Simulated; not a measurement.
The numbers below are computed, except where a source is named.
Md IV, configuration [Rn] 5f11.5 7s0.5 (fractional occupations, a model configuration).

Code: a radial shooting solver on a logarithmic mesh with Libxc functionals. Model: Dirac Kohn-Sham, revPBE, spin-unpolarised, spherical densities, point nucleus; open shells fill j = l - 1/2 first.

Energy parts (eV):
total: -975715.54
kinetic: 1275887.21
electron-nucleus: -2591475.27
Hartree: 355445.75
exchange-correlation: -15573.23

Orbitals (lengths in bohr, moments of r in powers of bohr):
1s1/2: occ. 2; eigenvalue (eV) -146279.8; <1/r> 148.2; small-component weight 1.60e-01
2s1/2: occ. 2; eigenvalue (eV) -28365.10; <1/r> 38.28; small-component weight 3.84e-02
2p1/2: occ. 2; eigenvalue (eV) -27409.92; <1/r> 38.06; small-component weight 3.86e-02
2p3/2: occ. 4; eigenvalue (eV) -21240.10; <1/r> 25.41; small-component weight 3.11e-02
3s1/2: occ. 2; eigenvalue (eV) -7388.589; <1/r> 13.71; small-component weight 1.34e-02
3p1/2: occ. 2; eigenvalue (eV) -6958.805; <1/r> 13.57; small-component weight 1.33e-02
3p3/2: occ. 4; eigenvalue (eV) -5502.369; <1/r> 10.21; small-component weight 1.11e-02
3d3/2: occ. 4; eigenvalue (eV) -4856.686; <1/r> 10.11; small-component weight 1.10e-02
3d5/2: occ. 6; eigenvalue (eV) -4579.768; <1/r> 9.508; small-component weight 1.05e-02
4s1/2: occ. 2; eigenvalue (eV) -2004.082; <1/r> 5.869; small-component weight 5.02e-03
4p1/2: occ. 2; eigenvalue (eV) -1806.110; <1/r> 5.742; small-component weight 4.91e-03
4p3/2: occ. 4; eigenvalue (eV) -1408.933; <1/r> 4.593; small-component weight 4.07e-03
4d3/2: occ. 4; eigenvalue (eV) -1105.331; <1/r> 4.421; small-component weight 3.85e-03
4d5/2: occ. 6; eigenvalue (eV) -1035.408; <1/r> 4.209; small-component weight 3.66e-03
4f5/2: occ. 6; eigenvalue (eV) -635.3727; <1/r> 3.973; small-component weight 3.31e-03
4f7/2: occ. 8; eigenvalue (eV) -615.8322; <1/r> 3.894; small-component weight 3.23e-03
5s1/2: occ. 2; eigenvalue (eV) -487.9324; <1/r> 2.666; small-component weight 1.76e-03
5p1/2: occ. 2; eigenvalue (eV) -406.1532; <1/r> 2.548; small-component weight 1.65e-03
5p3/2: occ. 4; eigenvalue (eV) -302.3843; <1/r> 2.106; small-component weight 1.33e-03
5d3/2: occ. 4; eigenvalue (eV) -184.8378; <1/r> 1.889; small-component weight 1.11e-03
5d5/2: occ. 6; eigenvalue (eV) -169.5304; <1/r> 1.803; small-component weight 1.04e-03
5f5/2: occ. 6; eigenvalue (eV) -39.9793; <1/r> 1.315; small-component weight 5.89e-04
5f7/2: occ. 5.5; eigenvalue (eV) -37.6603; <1/r> 1.278; small-component weight 5.60e-04
6s1/2: occ. 2; eigenvalue (eV) -94.3414; <1/r> 1.120; small-component weight 4.38e-04
6p1/2: occ. 2; eigenvalue (eV) -69.4008; <1/r> 1.001; small-component weight 3.57e-04
6p3/2: occ. 4; eigenvalue (eV) -52.2616; <1/r> 0.8171; small-component weight 2.53e-04
7s1/2: occ. 0.5; eigenvalue (eV) -25.7497; <1/r> 0.4430; small-component weight 8.14e-05

The highest occupied level is 7s1/2 at -25.750 eV. The density falls to 0.001 e/bohr^3 at r = 3.65 bohr. Summed over all electrons, <r^2> = 50.52 bohr^2, which gives a Langevin (diamagnetic) susceptibility term of -40 x 10^-6 cm^3/mol.

The run behind this took 0.3 s of wall time on one thread (processor not recorded).
